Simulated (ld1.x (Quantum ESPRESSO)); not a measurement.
**Before and after: TM semilocal potential for U (Z = 92)**

ld1.x (Quantum ESPRESSO) 7.5 input, shortened:

```
&input
   title='U', zed=92., rel=1, dft='REVPBE', iswitch=3,
   config='[Rn] 5f3 6d1 7s1.5 7p0'
 /
 &inputp
   pseudotype=1, tm=.true., lloc=2,
   nlcc=.true., new_core_ps=.true.
 /
4
7S  1  0   1.50   0.00  3.45  3.45  0.0
6P  2  1   6.00   0.00  2.00  2.00  0.0
5F  4  3   3.00   0.00  1.20  1.20  0.0
6D  3  2   1.00   0.00  4.05  4.05  0.0
 &test
   configts(1)='5f3 6p6 6d1 7s1.5 7p0'
 /
```

Change: wave 6d (bound): rc 4.05 bohr becomes 6d (bound): rc 4.42 bohr.

Cutoffs: the cutoffs (Ry, on a coarse ladder) from which the occupation-weighted sum of valence levels, in a spherical-Bessel basis at the reference potential, stays within 10 and 1 mRy of its value at 400 Ry; they do not see the model core or the augmentation charge, which bear on the density cutoff. Errors are all-electron minus pseudo energies relative to the spin-unpolarised reference configuration.

**Question.** What does the change do?

**Answer.** The potential gets neither clearly harder nor softer (120 Ry and 160 Ry → 120 Ry and 160 Ry); the errors of the 6 common tests hardly move; neither file shows a bound ghost at the reference potential, the only one tested. A semilocal file is local in each channel, so a ghost entry of none says nothing of the separable form that plane-wave codes build from it.

| quantity | base | changed |
| --- | --- | --- |
| cutoff, loose | 120 Ry | 120 Ry |
| cutoff, tight | 160 Ry | 160 Ry |
| bound ghosts | none | none |
| tests counted (converged, no solver errors) | 6 of 7 | 6 of 7 |
| error for 5f3 6p6 6d1 7s2 7p0, meV [ΔE -2.69 eV] | +1.1 | +1.0 |
| error for 5f3 6p6 6d1 7s1 7p0, meV [ΔE 3.94 eV] | -3.4 | -3.6 |
| error for 5f3 6p6 6d1 7s0 7p0, meV [ΔE 15.85 eV] | -27 | -30 |
| error for 5f4 6p6 6d0 7s2 7p0, meV [ΔE -2.81 eV] | -111 | -124 |
| error for 5f4 6p6 6d0 7s1 7p0, meV [ΔE 3.30 eV] | -196 | -210 |
| error for 5f3 6p6 6d2 7s0 7p0, meV [ΔE 5.41 eV] | -27 | -23 |

Base: Tests not counted: 5f3 6p6 6d0 7s2 7p1 (pseudo-atom not self-consistent, printed error -26.6 eV). Changed file: Tests not counted: 5f3 6p6 6d0 7s2 7p1 (pseudo-atom not self-consistent, printed error -26.7 eV).

Of two timed runs behind this, the shorter needed 3.7 s of wall time and the longer 5.7 s, on one thread (processor not recorded).
